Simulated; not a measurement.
The same group exchange along the group F, Cl, Br.

Isolated molecules relaxed with PBE0-D4/def2-TZVP; ΔE leaves out vibrations. CBS: MP2 limit from def2 TZ/QZ plus the TZ coupled-cluster correction, frozen cores. This one scheme is used for every species. Functionals use def2-TZVPP. For Br outer-core shells are correlated without core-valence functions, which leaves a few kJ/mol of doubt a bond. Scalar relativity is left out up to krypton. Each species was taken in one conformer, which may not be the lowest.

```csv
reaction,PBE0-D4 (kcal/mol),ωB97M-V (kcal/mol),CCSD/CBS(def2) (kcal/mol),CCSD(T)/CBS(def2) (kcal/mol)
`N[Si](N)(O)F` + CH₄ → `C[Si](N)(O)F` + NH₃,16.4,17.1,17.5,17.1
`N[Si](N)(O)Cl` + CH₄ → `C[Si](N)(O)Cl` + NH₃,16.0,16.8,17.0,16.7
`N[Si](N)(O)Br` + CH₄ → `C[Si](N)(O)Br` + NH₃,15.8,16.6,16.7,16.4
```

Largest T1 diagnostic: 0.010, for `C[Si](N)(O)F`.

Wall times of runs on species here: PBE0-D4/def2-TZVP vibrational analysis (7 runs), 1.7 s to 2.9 min each. They ran on 2 to 4 threads of various AMD EPYC, Arm Neoverse and Intel Xeon processors (where recorded). Some shared hosts; development build.
